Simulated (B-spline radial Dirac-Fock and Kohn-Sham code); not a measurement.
The computed values come from a radial finite-basis atomic code: relaxed Dirac-Fock hole states (ΔSCF) with Breit and QED corrections and a finite nucleus. Free atoms and ions in their tabulated ground configurations, energies from the vacuum level.

Q: Order these levels by binding energy, lowest first.
A. Bk⁴⁺ 6p1/2
B. Po 4f7/2
C. U⁺ 5d3/2
D. Am⁺ 5d3/2
E. Hg³⁺ 4f7/2
F. Np 5d5/2

A: A (80.93 eV), F (109.9 eV), C (120.4 eV), D (133.5 eV), E (141.5 eV), B (185.0 eV).
